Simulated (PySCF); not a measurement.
CH9N3Si (SMILES C[Si](N)(N)N), singlet, at a GFN2-xTB geometry. Base run: HF/6-31G (PySCF).

Here is a job for PySCF.
```python
from pyscf import gto, scf, solvent

mol = gto.Mole()
mol.atom = '''
    C     1.772150   -0.459868    0.399086
    Si   -0.025062    0.010788    0.001893
    N    -0.897611   -0.151551    1.494357
    N    -0.288149    1.583943   -0.690614
    N    -0.581668   -1.039518   -1.254213
    H     1.829257   -1.414777    0.909475
    H     2.362602   -0.534061   -0.507759
    H     2.242762    0.281120    1.038190
    H    -0.467390    0.185711    2.339698
    H    -1.872786    0.101989    1.492840
    H    -0.006359    2.386236   -0.150495
    H    -0.005362    1.713274   -1.648493
    H    -0.510980   -2.029412   -1.086112
    H    -1.481770   -0.832027   -1.655071
'''
mol.basis = '6-31g'
mol.charge = 0
mol.spin = 0
mol.verbose = 4
mol.build()

mf = scf.RHF(mol)
mf.kernel()
```

Each row names what was changed in the base input (with any setting that the change needs).

| change | ΔE vs base (kcal/mol) | dipole (D) | HOMO-LUMO gap (eV) |
|---|---|---|---|
| base | 0.000 | 1.43 | 15.59 |
| model = IEF-PCM; solvent = toluene; lebedev_order = 11 | -4.92 | 1.58 | 15.73 |
| model = IEF-PCM; solvent = toluene; vdw_scale = 1.1 | -7.32 | 1.60 | 15.79 |
| model = C-PCM; solvent = toluene | -6.64 | 1.64 | 15.78 |
| model = IEF-PCM; solvent = toluene; vdw_scale = 1.4 | -2.71 | 1.55 | 15.68 |
| model = IEF-PCM; solvent = toluene; vdw_scale = 1.0 | -10.09 | 1.62 | 15.85 |
| model = IEF-PCM; solvent = toluene; lebedev_order = 41 | -5.28 | 1.58 | 15.74 |
| model = ddCOSMO; solvent = toluene | -4.49 | 1.61 | 15.74 |
| model = IEF-PCM; solvent = acetonitrile | -11.24 | 1.80 | 15.90 |
| model = IEF-PCM; solvent = tetrahydrofuran | -9.31 | 1.72 | 15.85 |
| model = SS(V)PE; solvent = toluene | -5.23 | 1.58 | 15.74 |
| model = IEF-PCM; solvent = 2-propanol | -10.79 | 1.78 | 15.89 |

The base is the gas phase, so ΔE is the electrostatic part of solvation at a fixed geometry, without cavity and dispersion terms.
